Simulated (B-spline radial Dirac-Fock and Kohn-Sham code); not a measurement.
## Core and valence levels of Fr⁵⁰⁺

System: the Fr⁵⁰⁺ ion, 1s2 2s2 2p6 3s2 3p6 3d10 4s2 4p6 4d1; nuclear rms radius 5.6951 fm (A = 223).

These are calculated numbers from a radial B-spline solver; the model is Dirac-Fock ΔSCF + Breit + QED. Correlation energy is missing from these numbers. Energies are counted from the vacuum level.

All terms are in eV, carry their sign (relaxation lowers the binding energy) and add up to the binding energy; ⟨r⟩ is the mean radius of the orbital in the initial state.

```tsv
subshell	−ε (Koopmans)	relaxation	Breit	QED	binding energy	⟨r⟩ (bohr)
1s	104450.6	-63.71	-398.36	-210.13	103778.4	0.015
2s	21393.7	-25.42	-49.14	-33.60	21285.5	0.061
2p1/2	20662.4	-30.43	-79.70	-1.78	20550.5	0.050
2p3/2	17745.6	-25.76	-44.85	-4.11	17670.9	0.060
3s	7217.9	-6.04	-10.51	-8.13	7193.2	0.157
3p1/2	6895.0	-6.94	-16.98	-0.67	6870.4	0.148
3p3/2	6203.7	-5.66	-9.23	-1.13	6187.7	0.164
3d3/2	5695.9	-7.60	-7.80	0.58	5681.1	0.142
3d5/2	5552.2	-7.06	-5.32	0.22	5540.0	0.147
4s	3363.0	-0.82	-3.38	-2.62	3356.2	0.318
4p1/2	3209.7	-0.94	-5.33	-0.20	3203.2	0.314
4p3/2	2985.4	-0.76	-2.88	-0.37	2981.4	0.338
4d	2749.2	-0.84	-1.76	0.11	2746.7	0.331
```

For the deepest level, K (1s), the Breit terms make up -0.384 % of the binding energy, QED -0.202 % and orbital relaxation -0.061 %.

Spin-orbit splittings: 2p 2879.6 eV, 3p 682.8 eV, 3d 141.1 eV, 4p 221.9 eV.

Going to the tabulated ground configuration of the next ion removes an electron from N4,5 (4d), computed at 2746.7 eV. NIST lists 2774 ± 4 eV as the ionisation energy of this species (theoretical), +27.30 eV from the computed value. Where a p, d or f shell is open in either ion the computed value averages over both j values and all terms, while the table refers to the lowest levels; that difference holds spin-orbit splitting (largest in heavy or highly charged ions), term energies where several electrons share open shells, and correlation, and it can reach 10 % or more.
